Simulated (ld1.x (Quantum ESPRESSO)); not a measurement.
**Before and after: TM semilocal potential for Am (Z = 95)**

```
Element                 : americium (Am)
Generator               : ld1.x (Quantum ESPRESSO) 7.5
Type                    : norm-conserving Troullier–Martins (semilocal form)
Functional              : PBE
Relativity              : scalar-relativistic
Frozen core             : [Xe] 4f14 5d10 6s2
Valence charge          : 15
Reference configuration : 5f7 6p6 6d0.5 7s1.5 7p0
Partial waves           : 7s (bound): rc 3.10 bohr; 6p (bound): rc 2.45 bohr; 5f (bound): rc 1.25 bohr; 6d (bound): rc 3.75 bohr
Local potential         : the d channel
Core correction         : none
```

All-electron outer shells of the reference configuration (PBE, scalar-relativistic, ld1.x):

```tsv
shell	level (eV)	outermost node (bohr)	outermost maximum (bohr)
5d	-110.94	0.41	0.75
6s	-50.57	0.73	1.26
6p	-22.63	0.83	1.52
7s	-3.80	1.66	3.43
5f	-2.30	0.41	0.96
6d	-1.08	1.01	2.48
7p	-0.94	2.15	5.25
```

Change: wave 5f (bound): rc 1.25 bohr becomes 5f (bound): rc 0.82 bohr.

Cutoffs: the cutoffs (Ry, on a coarse ladder) from which the occupation-weighted sum of valence levels, in a spherical-Bessel basis at the reference potential, stays within 10 and 1 mRy of its value at 400 Ry; they do not see the model core or the augmentation charge, which bear on the density cutoff. Errors are all-electron minus pseudo energies relative to the spin-unpolarised reference configuration.

Problem. How do hardness, ghosts and transferability respond?

Solution. Of the 6 tests that both files solve, the error grows in 1 and shrinks in 0 by more than 15 % and 0.3 meV (median size 8.9 → 8.4 meV); neither file shows a bound ghost at the reference potential, the only one tested. A semilocal file is local in each channel, so a ghost entry of none says nothing of the separable form that plane-wave codes build from it.

| quantity | base | changed |
| --- | --- | --- |
| cutoff, loose | 140 Ry | over 300 Ry |
| cutoff, tight | 160 Ry | over 300 Ry |
| loose cutoff by channel (10 mRy a level) | s 6 Ry, p 10 Ry, f 120 Ry, d 8 Ry | s 6 Ry, p 10 Ry, f 260 Ry, d 8 Ry |
| bound ghosts | none | none |
| tests counted (converged, no solver errors) | 6 of 7 | 6 of 7 |
| error for 5f7 6p6 6d0 7s2 7p0, meV [ΔE -1.36 eV] | +0.7 | +0.7 |
| error for 5f7 6p6 6d0 7s1 7p0, meV [ΔE 5.04 eV] | -2.5 | -2.2 |
| error for 5f7 6p6 6d0 7s0 7p0, meV [ΔE 16.91 eV] | -15 | -15 |
| error for 5f7 6p6 6d0 7s1.5 7p0, meV [ΔE 1.20 eV] | -0.3 | -0.2 |
| error for 5f6 6p6 6d0 7s0 7p0, meV [ΔE 39.60 eV] | +183 | +203 |
| error for 5f6 6p6 6d1 7s1 7p0, meV [ΔE 8.33 eV] | +41 | +55 |
| s: phases at 4.07 bohr within 0.05 rad from the reference energy up to (Ry; the scan ends near 5) | 1.1 | 1.1 |
| p: phases at 4.07 bohr within 0.05 rad from the reference energy up to (Ry; the scan ends near 5) | -0.1 | -0.1 |
| d: phases at 4.07 bohr within 0.05 rad from the reference energy up to (Ry; the scan ends near 5) | 4.2 | 4.2 |
| f: phases at 4.07 bohr within 0.05 rad from the reference energy up to (Ry; the scan ends near 5) | to the end of the scan | to the end of the scan |

Base: Tests not counted: 5f7 6p6 6d0 7s1 7p1 (an occupied level unbound or not found, printed error -8.0 eV). ld1.x printed “convergence not achieved” for 1 of the counted tests; its residual had stalled under 1e-8, short of the target of 1e-14. Changed file: Tests not counted: 5f7 6p6 6d0 7s1 7p1 (solver errors, printed error -12.8 eV). ld1.x printed “convergence not achieved” for 2 of the counted tests; their residual had stalled under 1e-8, short of the target of 1e-14.

The phases are scanned on a grid, which can step over a narrow ghost, so a range of agreement may be shorter than given.

Of two timed runs behind this, the shorter needed 4.6 s of wall time and the longer 7.9 s, on one thread (processor not recorded).
